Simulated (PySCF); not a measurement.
Identify the unknown among the candidates.

All candidates are C6H4N2.

* Rotational structure: rotational constants A, B, C: 3.730, 1.414, 1.025 GHz [GFN2-xTB]
* Triplet: lowest triplet excitation (Tamm–Dancoff): 2.50 eV [TDA PBE0/def2-SVPD]
* Dipole: 1.52 D [PBE0/def2-SVPD]
* Polarisability: 86.3 au [PBE0/def2-SVPD]
* UV, first state: lowest singlet excitation: 4.71 eV (264 nm, f = 0.489) [TDDFT PBE0/def2-SVPD]

Electronic properties: PySCF, gas phase, density fitting. Levels stand in brackets. One conformer (not necessarily the lowest) at the GFN2-xTB geometry, without solvent, vibrations or thermal averaging.

Task: Which candidate is it?
A. `N#Cc1cccnc1`
B. `CC#CC(C#N)C#N`
C. `C=C/C(C#N)=C\C#N`

Result: C. It is `C=C/C(C#N)=C\C#N`. Numbering: `[CH2:1]=[CH:2]/[C:3]([C:4]#[N:5])=[CH:6]\[C:7]#[N:8]`. Its formula, C6H4N2, gives 6 degrees of unsaturation: 0 rings and 6 π bonds in the structure found. S1 is mainly HOMO→LUMO (weight 0.95); the largest Löwdin shares of the orbital it empties are 0.20 on the terminal =CH2 carbon, 0.19 on an alkene CH carbon, 0.15 on an alkene CH carbon and 0.13 on the fully substituted alkene carbon, of the orbital it fills 0.22 on an alkene CH carbon, 0.19 on the fully substituted alkene carbon, 0.14 on the terminal =CH2 carbon and 0.11 on a nitrile nitrogen. The optimised geometry has point group Cs and is an asymmetric top.

The others, at the same levels:
- `N#Cc1cccnc1` fails: its computed lowest singlet excitation is 4.50 eV (276 nm, f = 0.001) (against 4.71 eV), lowest triplet excitation (Tamm–Dancoff) is 3.83 eV (against 2.50 eV) and static isotropic polarisability is 77.7 au (against 86.3 au).
- `CC#CC(C#N)C#N` fails: its computed lowest singlet excitation is 6.49 eV (191 nm, f = 0.000) (against 4.71 eV), lowest triplet excitation (Tamm–Dancoff) is 5.34 eV (against 2.50 eV) and static isotropic polarisability is 74.6 au (against 86.3 au).

Each candidate is one conformer, not necessarily the lowest. The conformers computed, where there is a choice (atom-mapped SMILES and torsion angles):
- `[CH2:1]=[CH:2]/[C:3]([C:4]#[N:5])=[CH:6]\[C:7]#[N:8]`: C1–C2–C3–C4 0°

Cost: 3 timed runs behind this (TDDFT PBE0/def2-SVPD; inputs of 12 atoms) took 26 to 63 s of wall time each, on one thread (processor not recorded).
